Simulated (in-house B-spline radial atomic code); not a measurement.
Orbital energies and mean radii along the 46-electron series, configuration [Kr] 4d10. The effective charge is n√(-2ε), a non-relativistic measure. Computed with an all-electron radial atomic-structure program (B-spline basis): Dirac-Hartree-Fock, average of the configuration, finite nuclei.

For ions that NIST doesn't list, the configuration is carried over from the isoelectronic series.

```
  ion    Z  energy of 3p3/2 (Eh)  mean radius of 3p3/2 (bohr)  energy of 4s1/2 (Eh)  mean radius of 4s1/2 (bohr)  energy of 4p1/2 (Eh)  mean radius of 4p1/2 (bohr)  energy of 4d3/2 (Eh)  mean radius of 4d3/2 (bohr)  effective charge of 3p3/2
Mt63+  109               -382.42                      0.12499                -217.9                       0.2286               -209.48                      0.22341               -169.15                      0.24442                     82.968
Ds64+  110               -392.18                      0.12355               -224.67                      0.22503               -216.13                      0.21977               -174.04                      0.24119                     84.019
Rg65+  111               -402.07                      0.12214                -231.6                      0.22152               -222.93                       0.2162                  -179                      0.23805                     85.072
Cn66+  112               -412.09                      0.12075               -238.69                      0.21806                -229.9                      0.21268               -184.04                      0.23498                     86.126
Fl68+  114               -432.53                      0.11806               -253.36                      0.21133               -244.35                       0.2058               -194.33                      0.22904                     88.236
Mc69+  115               -442.96                      0.11675               -260.95                      0.20803               -251.84                      0.20244               -199.59                      0.22617                     89.293
Lv70+  116               -453.51                      0.11547               -268.71                      0.20479               -259.52                      0.19912               -204.92                      0.22337                     90.351
Ts71+  117               -464.21                      0.11421               -276.67                       0.2016               -267.39                      0.19584               -210.32                      0.22062                      91.41
Og72+  118               -475.03                      0.11297               -284.81                      0.19845               -275.47                      0.19261                -215.8                      0.21794                     92.469
```

(1) How does the screening of 3p3/2 change?

Results:

(1) Z less the effective charge goes from 26.03 at Z = 109 to 25.53 at Z = 118.

Run times: 9 timed runs behind this needed 0.44 to 1 s of wall time each (median 0.66 s), on one thread (processor not recorded).
